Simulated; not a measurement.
Results of a calculation; reference values are marked as such.
Q: Species: Po XX. Configuration: [Kr] 4d10 4f14 5s2 5p3. Code: a radial shooting solver on a logarithmic mesh with Libxc functionals. Model: non-relativistic Kohn-Sham, TPSS, spin-polarised, spherical densities, point nucleus; open shells are filled with parallel spins first (spin-orbit coupling, left out, can overturn this in heavy ions); meta-GGA in the generalised Kohn-Sham scheme; relativity is left out, which matters for an element this heavy. Some entries of the table are withheld. Estimate them.

| orbital | occ. | eigenvalue (hartree) | <r> (bohr) | <1/r> (bohr^-1) |
|---|---|---|---|---|
| 1s up | 1 | -3070.745 | 0.01801 | 83.46 |
| 1s down | 1 | -3070.722 | 0.01801 | 83.46 |
| 2s up | 1 | -533.5957 | 0.07565 | 19.71 |
| 2s down | 1 | -533.5869 | 0.07565 | 19.71 |
| 2p up | 3 | -514.8320 | 0.06388 | 19.74 |
| 2p down | 3 | -514.8136 | 0.06388 | 19.74 |
| 3s up | 1 | -140.4374 | 0.1897 | 7.694 |
| 3s down | 1 | -140.4257 | 0.1897 | 7.694 |
| 3p up | 3 | -131.4785 | 0.1804 | 7.650 |
| 3p down | 3 | -131.4618 | 0.1804 | 7.649 |
| 3d up | 5 | -114.8297 | 0.1570 | 7.588 |
| 3d down | 5 | -114.8122 | 0.1570 | 7.588 |
| 4s up | 1 | -43.70322 | 0.4108 | 3.424 |
| 4s down | 1 | -43.67666 | 0.4106 | 3.424 |
| 4p up | 3 | -39.70784 | 0.4123 | 3.342 |
| 4p down | 3 | -39.67745 | 0.4121 | 3.343 |
| 4d up | 5 | -32.33567 | 0.4131 | 3.179 |
| 4d down | 5 | -32.30018 | 0.4126 | 3.182 |
| 4f up | 7 | -22.29415 | 0.4097 | 2.910 |
| 4f down | 7 | -22.25128 | 0.4084 | 2.917 |
| 5s up | 1 | -18.81956 | 0.8220 | 1.647 |
| 5s down | 1 | -18.55229 | 0.8212 | 1.652 |
| 5p up | 3 | (1) | 0.8495 | 1.582 |
| 5p down | 0 | (2) | 0.8498 | 1.584 |
| 5d up | 0 | -14.46376 | 0.9109 | 1.453 |
| 5d down | 0 | -14.21545 | 0.9143 | 1.448 |
| 6s up | 0 | -10.52234 | 1.403 | 0.9678 |
| 6s down | 0 | -10.43341 | 1.406 | 0.9668 |

A: 
(1) 5p up eigenvalue (hartree): -17.24741
(2) 5p down eigenvalue (hartree): -16.98313

Time and hardware: the run behind this took 0.2 s on one thread (processor not recorded).
